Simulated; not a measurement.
Species: Fr+. Configuration: [Rn].

Calculated with a radial shooting solver on a logarithmic mesh with Libxc functionals: Dirac Kohn-Sham, AM05, spin-unpolarised, spherical densities, finite nucleus; Fermi nuclear charge, rms radius 5.6951 fm.

Energy parts (Ry):
| part | energy |
|---|---|
| total | -48612.4385 |
| kinetic | 57856.4053 |
| electron-nucleus | -124034.3396 |
| Hartree | 18406.7323 |
| exchange-correlation | -841.2366 |

Orbitals (lengths in bohr, moments of r in powers of bohr; r(max) is where P^2 peaks):
orbital,occ.,eigenvalue (Ry),<r>,<1/r>,<r^2>,r(max),small-component weight
1s1/2,2,-7425.887,0.01481,111.2,0.0003061,0.008960,1.12e-01
2s1/2,2,-1357.685,0.06152,27.80,0.004550,0.05280,2.61e-02
2p1/2,2,-1307.873,0.05013,27.78,0.003167,0.03817,2.62e-02
2p3/2,4,-1094.340,0.05968,21.36,0.004339,0.04647,2.26e-02
3s1/2,2,-335.1063,0.1600,10.17,0.02943,0.1487,8.86e-03
3p1/2,2,-312.2724,0.1507,10.08,0.02657,0.1380,8.82e-03
3p3/2,4,-263.8285,0.1680,8.394,0.03279,0.1547,7.77e-03
3d3/2,4,-226.5117,0.1453,8.299,0.02478,0.1194,7.67e-03
3d5/2,6,-216.4065,0.1505,7.939,0.02645,0.1239,7.40e-03
4s1/2,2,-81.28054,0.3503,4.344,0.1387,0.3324,3.14e-03
4p1/2,2,-71.14527,0.3497,4.238,0.1393,0.3288,3.04e-03
4p3/2,4,-58.87346,0.3852,3.652,0.1686,0.3619,2.64e-03
4d3/2,4,-42.40742,0.3852,3.466,0.1712,0.3510,2.43e-03
4d5/2,6,-40.12284,0.3962,3.340,0.1809,0.3608,2.33e-03
4f5/2,6,-18.57407,0.3945,3.044,0.1839,0.3118,1.98e-03
4f7/2,8,-18.01371,0.4002,2.996,0.1892,0.3162,1.94e-03
5s1/2,2,-16.59484,0.7506,1.876,0.6304,0.7049,9.36e-04
5p1/2,2,-12.85954,0.7888,1.762,0.6997,0.7308,8.46e-04
5p3/2,4,-10.21583,0.8720,1.547,0.8549,0.8045,7.12e-04
5d3/2,4,-4.81401,1.017,1.301,1.181,0.8936,5.25e-04
5d5/2,6,-4.44736,1.050,1.254,1.259,0.9199,4.95e-04
6s1/2,2,-2.46601,1.763,0.7435,3.485,1.581,1.93e-04
6p1/2,2,-1.53125,2.039,0.6356,4.702,1.775,1.42e-04
6p3/2,4,-1.18807,2.317,0.5506,6.076,2.003,1.09e-04

The highest occupied level is 6p3/2 at -16.165 eV. The electron density at the nucleus is 4.075e+06 e/bohr^3. The density falls to 0.001 e/bohr^3 at r = 4.20 bohr.

Cost: the run behind this needed 0.23 s (wall time) on one thread (processor not recorded).
